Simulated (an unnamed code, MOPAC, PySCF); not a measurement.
Quantity: isomer energy relative to the lowest isomer of its set, in kcal/mol, for 18 gas-phase cases. Each level is set beside frozen-core CCSD(T)/cc-pVTZ (unnamed code) at the same geometry; that level has limits of its own, so these are differences and not errors against nature. The cases were drawn at random from main-group species without core potentials whose T1 diagnostic is under 0.02 (0.04 for open shells) and whose DFT solution showed no instability where it was tested. HF, MP2 and DFT values come from PySCF or the unnamed code, semi-empirical ones (differences of heats of formation) from MOPAC.

| case | reference level | PBE-D3(BJ)/def2-TZVP |
|---|---|---|
| `B=C(O)O` against `COB=O` | 111.7 | 106.6 |
| `[CH2][SiH3]` against `C[SiH2]` | 12.0 | 14.1 |
| `C[C@@H]1O[SiH2]1` against `C[Si](C)=O` | 34.4 | 34.9 |
| `BC(=O)O` against `COB=O` | 58.9 | 54.4 |
| `F[SiH2][Si@@H]([SiH3])S` (F–Si–Si–S torsion -170°, Si–Si–S–H torsion -155°) against `F[Si@@H](S)[SiH2][SiH3]` (Si–Si–S–H torsion 162°, S–Si–Si–Si torsion 48°) | 4.14 | 4.44 |
| `SCSSS` against `CSSSS` | 5.96 | 9.51 |
| `C#C/C=C/C=C` against `C#C/C=C\C=C` | 0.08 | -0.14 |
| `C[Si@@H]1CO1` against `C[Si](C)=O` | 26.0 | 26.2 |
| `Bc1csc(S)c1` against `Bc1sccc1S` | 4.28 | 6.06 |
| `C[SiH]([SiH3])[SiH3]` against `C[SiH2][SiH2][SiH3]` (C–Si–Si–Si torsion 60°) | 0.60 | 0.58 |
| `OC1=CC=C[SiH2]1` (H–O–C–Si torsion 0°) against `O[SiH]1C=CC=C1` (H–O–Si–C torsion 54°) | 39.2 | 33.2 |
| `F[Si]([SiH3])([SiH3])S` (Si–Si–S–H torsion 66°) against `F[Si@@H](S)[SiH2][SiH3]` (Si–Si–S–H torsion 162°, S–Si–Si–Si torsion 48°) | 4.27 | 3.92 |
| `BB(C)O` against `BOBC` | 33.8 | 33.8 |
| `C/C=[SiH]/O` (C–Si–O–H torsion 0°) against `C[Si](C)=O` | 26.6 | 28.9 |
| `Fc1ccncc1` against `Fc1ccccn1` | 4.69 | 4.90 |
| `BOC=O` (B–O–C–O torsion 29°) against `COB=O` | 32.9 | 32.6 |
| `CC(C)CO` (C–C–C–O torsion 62°, C–C–O–H torsion -69°) against `CC(C)(C)O` (C–C–O–H torsion 180°) | 5.92 | 5.17 |
| `Cl[SiH2][SiH2]Cl` (Cl–Si–Si–Cl torsion 180°) against `[SiH3][SiH](Cl)Cl` | 2.03 | 2.46 |

```json
[
 {"level": "B3LYP-D3(BJ)/def2-TZVP", "cases": "7", "mean signed difference": "+1.09", "mean absolute difference": "1.74", "largest": "+2.45"},
 {"level": "PBE-D3(BJ)/def2-TZVP", "cases": "18", "mean signed difference": "-0.31", "mean absolute difference": "1.59", "largest": "-5.96"},
 {"level": "TPSSh-D3(BJ)/def2-TZVP", "cases": "6", "mean signed difference": "-1.09", "mean absolute difference": "1.09", "largest": "-3.23"},
 {"level": "frozen-core MP2/cc-pVTZ", "cases": "18", "mean signed difference": "+1.35", "mean absolute difference": "1.38", "largest": "+4.93"},
 {"level": "B3LYP/3-21G", "cases": "18", "mean signed difference": "+3.02", "mean absolute difference": "4.24", "largest": "+13.4"},
 {"level": "B3LYP/6-311+G**", "cases": "18", "mean signed difference": "-0.36", "mean absolute difference": "0.99", "largest": "-4.95"},
 {"level": "B3LYP/6-31G*", "cases": "18", "mean signed difference": "+0.72", "mean absolute difference": "2.11", "largest": "+8.97"},
 {"level": "B3LYP/LANL2DZ", "cases": "11", "mean signed difference": "-0.49", "mean absolute difference": "3.36", "largest": "-8.65"},
 {"level": "BP86/6-31G*", "cases": "18", "mean signed difference": "+0.05", "mean absolute difference": "2.34", "largest": "-9.61"},
 {"level": "M06-2X/6-31G*", "cases": "18", "mean signed difference": "+0.55", "mean absolute difference": "2.17", "largest": "+7.76"},
 {"level": "PBE/6-31G*", "cases": "18", "mean signed difference": "0.00", "mean absolute difference": "2.50", "largest": "-10.2"},
 {"level": "SVWN5/6-31G*", "cases": "18", "mean signed difference": "+0.14", "mean absolute difference": "2.88", "largest": "-11.9"},
 {"level": "frozen-core MP2/6-31G*", "cases": "18", "mean signed difference": "+2.28", "mean absolute difference": "2.51", "largest": "+14.2"},
 {"level": "HF/3-21G", "cases": "18", "mean signed difference": "+2.19", "mean absolute difference": "3.97", "largest": "+13.6"},
 {"level": "HF/6-31G*", "cases": "18", "mean signed difference": "-0.12", "mean absolute difference": "2.55", "largest": "+10.9"},
 {"level": "HF/STO-3G", "cases": "18", "mean signed difference": "-2.25", "mean absolute difference": "9.97", "largest": "-34.6"},
 {"level": "HF/cc-pVTZ", "cases": "18", "mean signed difference": "-0.68", "mean absolute difference": "1.81", "largest": "-6.80"},
 {"level": "AM1", "cases": "18", "mean signed difference": "-5.48", "mean absolute difference": "6.32", "largest": "-22.6"},
 {"level": "PM3", "cases": "18", "mean signed difference": "-1.50", "mean absolute difference": "3.71", "largest": "+12.7"},
 {"level": "PM6", "cases": "18", "mean signed difference": "-0.97", "mean absolute difference": "4.59", "largest": "-16.6"},
 {"level": "PM7", "cases": "18", "mean signed difference": "-5.96", "mean absolute difference": "6.74", "largest": "-27.3"}
]
```

PBE-D3(BJ)/def2-TZVP lies farthest off for `OC1=CC=C[SiH2]1` (H–O–C–Si torsion 0°) against `O[SiH]1C=CC=C1` (H–O–Si–C torsion 54°) (-5.96 kcal/mol); `B=C(O)O` against `COB=O` (-5.06 kcal/mol); `BC(=O)O` against `COB=O` (-4.48 kcal/mol). It lies closest for `C[SiH]([SiH3])[SiH3]` against `C[SiH2][SiH2][SiH3]` (C–Si–Si–Si torsion 60°) (-0.01 kcal/mol); `BB(C)O` against `BOBC` (+0.07 kcal/mol); `Fc1ccncc1` against `Fc1ccccn1` (+0.21 kcal/mol).
